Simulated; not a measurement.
Reaction (formal exchange of groups at the Si–Si bond): `[SiH3][Si]1(Cl)CN1` + `FC(F)Cl` → `FC(F)([SiH3])Cl` + `Cl[SiH]1CN1`

Gas-phase electronic energies from the program, PBE0-D4/def2-TZVP geometries. CCSD(T)/CBS adds triple-zeta CCSD(T) − MP2 to the extrapolated MP2 energy (def2 sets, frozen cores). DFT in def2-TZVPP. B3LYP here is the variant with VWN-RPA as its local correlation; programs differ in this.

| level | ΔE (kcal/mol) |
| --- | --- |
| B2PLYP | 7.8 |
| B3LYP | 7.9 |
| HF/def2-TZVPP | 7.8 |
| SCS-MP2/def2-TZVPP | 7.5 |
| MP2/def2-QZVPP | 7.6 |
| SCS-MP2/def2-QZVPP | 7.1 |
| HF/CBS(def2) | 7.6 |
| CCSD/CBS(def2) | 7.8 |

(1) What does CCSD(T)/CBS give? (Estimate.)

Largest T1 diagnostic among the species: 0.012.

## Answers

(1) Computed: +7.9 kcal/mol. The listed levels differ from it by -0.1, 0.0, -0.1, -0.4, -0.3, -0.8, -0.3, -0.1 kcal/mol.

CCSD(T)/CBS has its own doubt, a few kJ/mol and more with outer-core shells, so smaller differences from it don't rank the levels.

Wall times of runs on species here: PBE0-D4/def2-TZVP vibrational analysis (2 runs), 28 s to 2.3 min each. They ran on 2 threads of Intel Xeon Platinum 8259CL (where recorded). Some shared hosts; development build.
